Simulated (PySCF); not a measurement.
## Electronic absorption of cis-1,3-dimethylcyclohexane

Species: cis-1,3-dimethylcyclohexane, C₈H₁₆.
SMILES: `C[C@@H]1CCC[C@H](C)C1`

Method: TDDFT CAM-B3LYP/def2-SVPD, vertical, gas phase, core orbitals frozen in the response (PySCF 2.14.0, density-fitted response routines). Geometry: PBE0-D3(BJ)/def2-SVP, one conformer, isolated molecule.

```tsv
state	E (eV)	λ (nm)	f	|μ| (D)	symmetry	main configurations (H = HOMO, L = LUMO)
S1	8.35	148.4	0.011	0.58	A′	H→L (84%)
S2	8.47	146.4	0.047	1.21	A″	H-1→L (87%)
S3	8.62	143.8	0.0007	0.15	–	H→L+1 (83%), H→L+3 (8%)
S4	8.74	141.9	0.0025	0.28	A″	H-1→L+1 (85%)
S5	8.79	141.1	0.0009	0.17	–	H-2→L (64%), H-1→L+2 (11%)
S6	8.85	140.1	0.0008	0.15	–	H→L+2 (72%), H-5→L (9%)
S7	8.87	139.8	0.093	1.66	A′	H→L+3 (74%)
S8	8.96	138.4	0.0009	0.16	–	H-1→L+3 (76%)
S9	8.98	138.0	0.0035	0.32	A″	H-3→L (48%), H-2→L+2 (28%)
S10	9.02	137.4	0.0076	0.47	A′	H-1→L+2 (78%), H-2→L (9%)
```

Triplets, Tamm–Dancoff:

| state | E (eV) | λ (nm) | main configurations (H = HOMO, L = LUMO) |
| --- | --- | --- | --- |
| T1 | 8.16 | 151.9 | H→L (82%) |
| T2 | 8.29 | 149.6 | H-1→L (83%) |
| T3 | 8.47 | 146.4 | H-2→L (49%), H-2→L+1 (18%) |
| T4 | 8.51 | 145.7 | H→L+1 (57%), H→L+3 (27%) |

The lowest singlet comes at 148 nm (806 kJ/mol) in the vacuum ultraviolet; it is weak; its leading configuration is HOMO→LUMO (84%). The most intense listed level is S7 at 8.87 eV (140 nm, f = 0.093), 0.51 eV above S1. Löwdin shares by element: HOMO carbon 48% or more (atoms not listed hold the other 52%); LUMO carbon 29% or more (atoms not listed hold the other 71%). The listed states span 0.67 eV, and the widest gap between neighbours is 0.15 eV (S2 to S3). Orbital energies (eV): HOMO-3 -10.45, HOMO-2 -10.15, HOMO-1 -9.74, HOMO -9.63, LUMO 1.47, LUMO+1 1.79, LUMO+2 1.83. The oscillator strengths of these states sum to 0.168; summed over the whole spectrum of an exact calculation they would give the number of electrons, 64 (Thomas–Reiche–Kuhn). All these states lie below the vertical ionisation energy of 10.29 eV (ΔSCF). Symmetry labels in Cs follow from the direction of the transition dipole and are given only for states with f of 0.002 or more. Singlets were solved by full linear response, triplets in the Tamm–Dancoff approximation.

The TDDFT CAM-B3LYP/def2-SVPD run behind this (24 atoms in its input) needed 8 min (wall time) on one thread (processor not recorded).
